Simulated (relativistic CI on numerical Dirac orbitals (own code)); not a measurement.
**Radial parameters of Rn³⁰⁺**

These numbers are calculated, not measured: Dirac-Coulomb-Breit CI, KLI orbitals optimised for each configuration, QED by a radiative potential, unscaled Slater integrals (own radial code, finite nucleus).

Slater integrals F^k, G^k are unscaled and averaged over j, outside the closed core [Ar] 3d10; ζ comes from projecting the Hamiltonian with its Breit term on Σ l·s of the shell.

- 4s²4p⁶4d¹⁰4f¹⁰: F^2(4f,4f) = 283030, F^4(4f,4f) = 183860, F^6(4f,4f) = 134240, ζ(4f) = 18133 cm⁻¹; <r>(4f) = 0.3676, <r^2>(4f) = 0.1557 (bohr units).
- 4s²4p⁶4d¹⁰4f⁹5s: F^2(4f,4f) = 285630, F^4(4f,4f) = 185660, F^6(4f,4f) = 135590, ζ(4f) = 18503, G^3(4f,5s) = 40499 cm⁻¹; <r>(4f) = 0.3648, <r^2>(4f) = 0.1532, <r>(5s) = 0.6579, <r^2>(5s) = 0.4823 (bohr units).
- 4s²4p⁶4d⁹4f¹¹: ζ(4d) = 102580, F^2(4f,4f) = 282640, F^4(4f,4f) = 183590, F^6(4f,4f) = 134040, F^2(4d,4f) = 262750, F^4(4d,4f) = 170880, G^1(4d,4f) = 282930, G^3(4d,4f) = 190320, G^5(4d,4f) = 138390, ζ(4f) = 17999 cm⁻¹; <r>(4d) = 0.3795, <r^2>(4d) = 0.1651, <r>(4f) = 0.368, <r^2>(4f) = 0.1561 (bohr units).

Averages of the first 10 configurations, taken without configuration mixing, which lowers the lowest level and can move excited configurations by several eV; other configurations of the list can lie among them:

| Configuration | Parity | States | Average energy above the lowest level (eV) |
| --- | --- | --- | --- |
| 4s²4p⁶4d¹⁰4f¹⁰ | even | 1001 | 25.2 |
| 4s²4p⁶4d¹⁰4f⁹5s | odd | 4004 | 178.2 |
| 4s²4p⁶4d⁹4f¹¹ | odd | 3640 | 339.8 |
| 4s²4p⁶4d¹⁰4f⁸5s² | even | 3003 | 343.1 |
| 4s²4p⁶4d⁸4f¹² | even | 4095 | 657.0 |
| 4s²4p⁵4d¹⁰4f¹¹ | even | 2184 | 647.4 |
| 4s4p⁶4d¹⁰4f¹¹ | odd | 728 | 902.1 |
| 4s²4p⁶4d¹⁰4f⁹6s | odd | 4004 | 558.5 |
| 4s²4p⁴4d¹⁰4f¹² | even | 1365 | 1270.2 |
| 4p⁶4d¹⁰4f¹² | even | 91 | 1782.1 |

Cost: the calculation behind this needed 2.1 s of wall time on one thread (processor not recorded).
